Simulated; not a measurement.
Values are calculated unless marked as measured or tabulated.
Rn31+, configuration [Kr] 4d10 4f9.

Level of theory: scalar-relativistic Kohn-Sham, r2SCAN, spin-polarised, spherical densities, finite nucleus; open shells are filled with parallel spins first (spin-orbit coupling, left out, can overturn this in heavy ions); meta-GGA in the generalised Kohn-Sham scheme; Fermi nuclear charge, rms radius 5.6915 fm (a radial shooting solver on a logarithmic mesh with Libxc functionals).

Energy parts (eV):
total: -627893.33
kinetic: 721230.22
electron-nucleus: -1517814.04
Hartree: 179028.70
exchange-correlation: -10338.21

Orbitals (lengths in bohr, moments of r in powers of bohr; <r^-3> diverges for s and p1/2):
orbital  occ.  eigenvalue (eV)  <r^-3>
1s up       1        -99705.89       -
1s down     1        -99705.91       -
2s up       1        -19030.21       -
2s down     1        -19030.09       -
2p up       3        -16295.87   35880
2p down     3        -16295.73   35880
3s up       1        -5445.827       -
3s down     1        -5437.479       -
3p up       3        -4668.628    8533
3p down     3        -4660.006    8559
3d up       5        -3923.628   999.6
3d down     5        -3917.071    1003
4s up       1        -2022.954       -
4s down     1        -2011.267       -
4p up       3        -1758.251    2336
4p down     3        -1747.318    2318
4d up       5        -1470.285   255.8
4d down     5        -1459.217   253.4
4f up       7        -1166.376   58.85
4f down     2        -1153.534   58.50

The highest occupied level is 4f down at -1153.5 eV. The density falls to 0.001 e/bohr^3 at r = 1.15 bohr. Spin moment in Bohr magnetons: 5. The spin density at the nucleus is -47.9 e/bohr^3 (1s 0.2, 2s -9.1, 3s -152.5, 4s 113.6). The electron density at the nucleus is 4.087e+06 e/bohr^3 (large components only).

Time and hardware: the run behind this took 0.16 s on one thread (processor not recorded).
